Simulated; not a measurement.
Reactions of B3H3O, SMILES `BB1BO1`.

Computed with an electronic-structure code on PBE0-D4/def2-TZVP structures; ΔE is electronic, products minus reactants. CCSD(T)/CBS is the MP2 limit (def2-TZVPP, def2-QZVPP) plus CCSD(T) − MP2 in def2-TZVPP, frozen cores. This one scheme is used for every species, atoms too. DFT in def2-TZVPP. Open shells (•) are unrestricted, without spin–orbit coupling. Spin–orbit coupling would lower the free atoms: a little for B, O. Elements past krypton have def2 core potentials. For Sn outer-core shells are correlated without core-valence functions, so the limit isn't a true one: a few kJ/mol of doubt a bond, and 10 to 20 or more in all where bonds break to atoms. Each species was taken in one conformer, which may not be the lowest.

```
                                                          reaction  PBE-D4 (kJ/mol)  r2SCAN-D4 (kJ/mol)
`BB1BO1` + `C[CH]1[CH2][AlH]1` → `[BH2][Al]1[CH2][CH]1C` + `B1BO1`               -1                   4
                           `BB1BO1` + `CBCC` → `B1BO1` + `BB(C)CC`               23                  22
         `BB1BO1` + `[CH3][SnH2][F]` → `B[CH2][SnH2][F]` + `B1BO1`              -14                 -18
                         `BB1BO1` + `NC(F)S` → `BNC(F)S` + `B1BO1`             -120                -124
                                     `BB1BO1` + H₂ → `B1BO1` + BH₃               13                   6
               `BB1BO1` + `C[SiH](S)Cl` → `BS[SiH](C)Cl` + `B1BO1`              -80                 -83
                               `BB1BO1` + `NCS` → `BNCS` + `B1BO1`             -145                -148
              `BB1BO1` + `C[S][AlH2]` → `[BH2][AlH][S]C` + `B1BO1`               46                  45
                                       `BB1BO1` → 3 B• + 3 H• + O•             2786                2751
```

**Question.** Give the CCSD(T)/CBS values in the same order. (Estimate.)

**Answer.** The program gave: 8, 14, -29, -137, -12, -92, -157, 32, 2672 kJ/mol.

Largest T1 diagnostic: 0.020, for `[BH2][Al]1[CH2][CH]1C`.

Wall times of runs on species here (2 to 15 atoms): PBE-D4/def2-TZVPP single point (18 runs), 0.1 to 4.2 s each; r2SCAN-D4/def2-TZVPP single point (18 runs), 0.2 to 7 s each; PBE0-D4/def2-TZVP relaxation (18 runs), 0.15 s to 1.7 min each; PBE0-D4/def2-TZVP vibrational analysis (14 runs), 0.15 s to 3.4 min each. They ran on 2 to 4 threads of various AMD EPYC, Arm Neoverse and Intel Xeon processors (where recorded). Some hosts were shared with other jobs. The program was a development build.
